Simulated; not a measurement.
Task: The mean radii <r> (bohr) of the occupied orbitals of an atom or ion are listed with their occupations. Method: scalar-relativistic Kohn-Sham, PBEsol, spin-polarised, spherical densities, finite nucleus; Fermi nuclear charge, rms radius of each element as measured or else 0.836 A^(1/3) + 0.57 fm; computed with a radial shooting solver on a logarithmic mesh with Libxc functionals.

orbital  occ.      <r>
1s up       1  0.01240
1s down     1  0.01240
2s up       1  0.05199
2s down     1  0.05198
2p up       3  0.04934
2p down     3  0.04933
3s up       1   0.1332
3s down     1   0.1332
3p up       3   0.1383
3p down     3   0.1382
3d up       5   0.1258
3d down     5   0.1258
4s up       1   0.2694
4s down     1   0.2694
4p up       3   0.2854
4p down     3   0.2855
4d up       5   0.2841
4d down     1   0.2843

Name the element and its charge. Open shells, if any, are filled with parallel spins first.

Result: Z = 98, californium, charge +56: Cf56+ in [Kr] 4d6. The 1s radius gives Z: for a bare nucleus <r> = (2 gamma + 1)/(2Z) with gamma = sqrt(1 - (Z/c)^2), 0.01223 bohr for Z = 98, and screening makes it slightly larger (0.01240 here). The occupations add up to 42, and the charge is Z minus that.

Timing: the calculation behind this needed 0.17 s (wall time) on one thread (processor not recorded).
